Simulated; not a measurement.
The numbers below are computed, except where a source is named.
The nuclear charge of neutral protactinium is varied continuously with 91 electrons held in [Rn] 5f2 6d1 7s2. Code: a radial shooting solver on a logarithmic mesh with Libxc functionals. Model: Dirac Kohn-Sham, BLYP, spin-unpolarised, spherical densities, finite nucleus; open shells are shared between the two j in proportion to 2j + 1; Fermi nuclear charge, rms radius 5.6995 fm. By the Hellmann-Feynman theorem dE/dZ = E(electron-nucleus)/Z, the electronic potential at the nucleus (averaged over a nucleus of fixed radius).

| Z | E (hartree) | E(electron-nucleus)/Z (hartree) | HOMO | e(HOMO) (eV) | <r> HOMO (bohr) |
|---|---|---|---|---|---|
| 91 | -27287.6640 | -771.469 | 5f7/2 | -1.731 | 1.665 |
| 91.25 | -27480.9940 | -775.173 | 6d5/2 | -3.636 | 3.231 |
| 91.5 | -27675.2512 | -778.886 | 6d5/2 | -5.399 | 3.056 |
| 91.75 | -27870.4379 | -782.609 | 6d5/2 | -7.299 | 2.915 |
| 92 | -28066.5567 | -786.343 | 6d5/2 | -9.323 | 2.796 |

 No converged solution with all levels bound was reached at Z = 90.75.

Time and hardware: 6 timed runs behind this (1 unconverged or failed) lasted 0.27 to 1.6 s of wall time each (median 0.28 s), on one thread (processor not recorded).
